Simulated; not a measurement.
A set of 12 reactions (redistribution), with CCSD(T)/CBS values in kJ/mol:

| reaction | ΔE |
| --- | --- |
| `[BH2][AlH][SiH3]` + `[OH][Ga]([Cl])[Cl]` → `[SiH3][Ga]([Cl])[Cl]` + `[BH2][AlH][OH]` | -112.4 |
| `B[CH2][SnH3]` + `C=[CH][Ga]([Cl])[Cl]` → `ClB[CH2][SnH3]` + `C=[CH][GaH][Cl]` | 25.1 |
| `C[O][GeH2][Cl]` + `NC(F)=[Se]` → `C[O][GeH]([NH2])[Cl]` + `FC=[Se]` | -7.6 |
| `[NH2][GaH][SiH2]O` + `[SiH3]O[SiH](Cl)Cl` → `[NH2][GaH][SiH3]` + `O[Si](Cl)(Cl)O[SiH3]` | -38.1 |
| `B[CH2][GeH2][F]` + `N=C([SiH3])S[SiH3]` → `BSC(=N)[SiH3]` + `[F][GeH2][CH2][SiH3]` | -33.4 |
| `O[AsH][GeH3]` + `OCN[SiH3]` → `O[AsH]O` + `[SiH3]N[CH2][GeH3]` | -16.8 |
| `B[CH2][SnH3]` + `CCB(C)F` → `C[CH2][SnH3]` + `BCB(C)F` | 22.5 |
| `N[Si](N)(N)O` + `CO[Si](N)([SiH3])Cl` → `N[Si](N)(N)Cl` + `CO[Si](N)(O)[SiH3]` | 8.9 |
| `F[SiH](F)[SiH](Cl)Cl` + `C/C(Cl)=N\[SiH3]` → `F[Si](F)(Cl)[SiH](Cl)Cl` + `C/C=N\[SiH3]` | -130.7 |
| `BO[SiH2][GeH3]` + `CCBS[SiH3]` → `BO[SiH2]S[SiH3]` + `CC[BH][GeH3]` | 36.5 |
| `C[O][Ge][OH]` + `[SiH3][O][GeH3]` → `[OH][Ge][O][SiH3]` + `C[O][GeH3]` | 1.4 |
| `CC(C)[NH][Hf]([F])([Cl])[Cl]` + `[NH2][InH][Cl]` → `[NH2][Hf]([F])([Cl])[Cl]` + `CC(C)[NH][InH][Cl]` | 3.4 |

Gas-phase electronic energies from the program, PBE0-D4/def2-TZVP geometries. CBS: MP2 limit from def2 TZ/QZ plus the TZ coupled-cluster correction, frozen cores. This one scheme is used for every species. Double bonds are as drawn, so ΔE can hold a change between cis and trans. Functionals use def2-TZVPP. B3LYP here is the variant with VWN-RPA as its local correlation; programs differ in this. Elements past krypton have def2 core potentials. For As, Ga, Ge, Hf, In, Se, Sn outer-core shells are correlated without core-valence functions, which leaves a few kJ/mol of doubt a bond. Scalar relativity is left out up to krypton. Each species was taken in one conformer, which may not be the lowest.

(1) Give the mean, mean absolute and largest difference (level minus CCSD(T)/CBS, kJ/mol) for: PBE-D4, B3LYP-D4, ωB97X-V, ωB97M-V, r2SCAN, B3LYP, HF/def2-TZVPP, MP2/def2-TZVPP, SCS-MP2/def2-TZVPP, HF/def2-QZVPP, MP2/def2-QZVPP, SCS-MP2/def2-QZVPP, MP2/CBS(def2), CCSD/CBS(def2). (Best estimate.)

The largest T1 diagnostic in the set is 0.016, for `FC=[Se]` (customary mark 0.02).

CCSD(T)/CBS is a level of theory with its own doubt, and the functionals carry their triple-zeta basis error, so these figures describe this set and don't rank the functionals.

Results:

(1) Computed: 
| level | mean | mean absolute | largest |
| --- | --- | --- | --- |
| PBE-D4 | 4.1 | 6.6 | 20.8 |
| B3LYP-D4 | 2.0 | 4.2 | 17.0 |
| ωB97X-V | 2.0 | 3.7 | 17.7 |
| ωB97M-V | 0.7 | 3.2 | 16.2 |
| r2SCAN | 3.2 | 5.0 | 22.6 |
| B3LYP | 3.3 | 5.7 | 19.4 |
| HF/def2-TZVPP | 3.2 | 5.9 | 24.6 |
| MP2/def2-TZVPP | 0.3 | 1.7 | 4.7 |
| SCS-MP2/def2-TZVPP | 0.7 | 2.3 | 4.1 |
| HF/def2-QZVPP | 3.0 | 5.6 | 24.6 |
| MP2/def2-QZVPP | -0.3 | 1.4 | -6.9 |
| SCS-MP2/def2-QZVPP | 0.0 | 1.9 | -6.6 |
| MP2/CBS(def2) | -0.6 | 1.9 | -7.1 |
| CCSD/CBS(def2) | 0.0 | 1.3 | 3.2 |

Wall times of runs on species here (4 to 16 atoms): PBE-D4/def2-TZVPP single point (47 runs), 1.2 to 7 s each on 2 to 4 threads, plus one NVIDIA H100 GPU for 6 of the runs; B3LYP-D4/def2-TZVPP single point (47 runs), 1.7 to 10 s each on 2 to 4 threads, plus one NVIDIA H100 GPU for 6 of the runs; wB97X-V/def2-TZVPP single point (47 runs), 2.7 to 15 s each on 2 to 4 threads, plus one NVIDIA H100 GPU for 6 of the runs; MP2/def2-QZVPP single point (43 runs), 3.6 to 39 s each on 2 to 4 threads, plus one NVIDIA H100 GPU for 6 of the runs; PBE0-D4/def2-TZVP relaxation (47 runs), 9 s to 1.7 min each on 2 to 4 threads, plus one NVIDIA H100 GPU for 8 of the runs; PBE0-D4/def2-TZVP vibrational analysis (30 runs), 20 s to 4.6 min each on 2 to 4 threads, plus one NVIDIA H100 GPU for 2 of the runs. They ran on various AMD EPYC, Arm Neoverse and Intel Xeon processors (where recorded). Some hosts and some GPUs were shared, and the program was a development build.
